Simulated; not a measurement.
Q: Coherent X-ray form factor from a spherical all-electron density. Method: Dirac Kohn-Sham, revPBE, spin-unpolarised, spherical densities, point nucleus; computed with a radial shooting solver on a logarithmic mesh with Libxc functionals.

| sin(theta)/lambda (1/angstrom) | f0 (electrons) |
|---|---|
| 0.05 | 90.974 |
| 0.1 | 88.136 |
| 0.15 | 84.075 |
| 0.2 | 79.451 |
| 0.25 | 74.784 |
| 0.3 | 70.384 |
| 0.4 | 62.767 |
| 0.5 | 56.555 |
| 0.6 | 51.325 |
| 0.8 | 42.883 |
| 1 | 36.451 |
| 1.25 | 30.240 |
| 1.5 | 25.277 |
| 2 | 18.341 |

The species is in the configuration that NIST lists as its ground one. Which atom or ion scatters so?

A: The plutonium ion Pu2+, [Rn] 5f6. Extrapolating in s^2 from the first two rows gives f0(0) = 91.9, near the electron count 92; among species with that count, the fall with angle is slower the higher Z, and the table is that of Z = 94; from so few rows the species is fixed only to a neighbour or two.

Run time: the calculation behind this needed 0.31 s of wall time on one thread of Arm Neoverse N1. The host was shared with other jobs.
